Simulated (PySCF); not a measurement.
NbSe(NH2)3: computed shieldings and shifts

NbSe(NH2)3, H6N3NbSe, point group C3.

Geometry:
| atom | x (Å) | y (Å) | z (Å) |
| --- | --- | --- | --- |
| Nb1 | 0.062 | 0.043 | 0.434 |
| Se2 | 0.346 | 0.303 | 2.698 |
| N3 | 1.800 | -0.062 | -0.474 |
| H4 | 1.993 | 0.345 | -1.387 |
| H5 | 2.672 | -0.331 | -0.025 |
| N6 | -0.935 | 1.559 | -0.317 |
| H7 | -0.994 | 2.477 | 0.117 |
| H8 | -1.634 | 1.482 | -1.053 |
| N9 | -0.937 | -1.603 | 0.051 |
| H10 | -0.742 | -2.220 | -0.734 |
| H11 | -1.534 | -2.080 | 0.722 |

GIAO calculations in PySCF 2.14 on the PBE0-D3(BJ)/def2-SVP structure: isolated species, scalar relativity only through the core potential, equivalent atoms averaged; basis pcSseg-1 (def2-TZVP on Nb).

Task: Give the isotropic shieldings (ppm) with KT2, PBE0.

Result: 
```
              atoms                          environment    KT2   PBE0
                Se2                selenium bonded to Nb   -187   -456
           N3/N6/N9           nitrogen bonded to Nb, 2 H   98.0   97.6
H4/H5/H7/H8/H10/H11  hydrogen on a nitrogen bonded to Nb  25.14  25.41
 HOMO–LUMO gap (eV)                                    –   3.46   5.29
```

Task: And the chemical shifts, against references computed in the same way?

Result: 
```csv
atoms,"nucleus, reference",KT2,PBE0
Se2,"77Se, Me2Se",1909,2226
N3/N6/N9,"15N, NH3",166.3,168.1
H4/H5/H7/H8/H10/H11,"1H, TMS",6.04,5.85
```

Task: Which part of the shielding of Se2 depends on the functional?

Result: Diamagnetic: KT2 3008, PBE0 3004 ppm; paramagnetic: KT2 -3195, PBE0 -3460 ppm. The diamagnetic part, set mainly by inner electrons, hardly moves; the paramagnetic part goes with low-lying magnetically allowed excitations and carries the spread.

Nb is described by an effective core potential, so it has no shielding of its own here; spin–orbit effects on the atoms bonded to it, which can be large, are absent, and the values of these neighbours are rough. Relativistic effects, spin–orbit coupling among them, are left out; they matter for Se and for the light atoms bonded to it. Experimental scales use liquid or dissolved standards, which lie at an offset from isolated NH3 (liquid NH3: subtract about 20 ppm). Unscaled 15N shifts of sp2 nitrogen come out 20 to 40 ppm too high even then.

Wall times with 11 atoms in the input: PBE0/pcSseg-1 Nb:def2-TZVP NMR shielding, 23 s; KT2/pcSseg-1 Nb:def2-TZVP NMR shielding, 27 s. They ran on one thread of Arm Neoverse V2. The times give a sense of scale, and aren't a controlled comparison. The hosts were shared with other jobs.
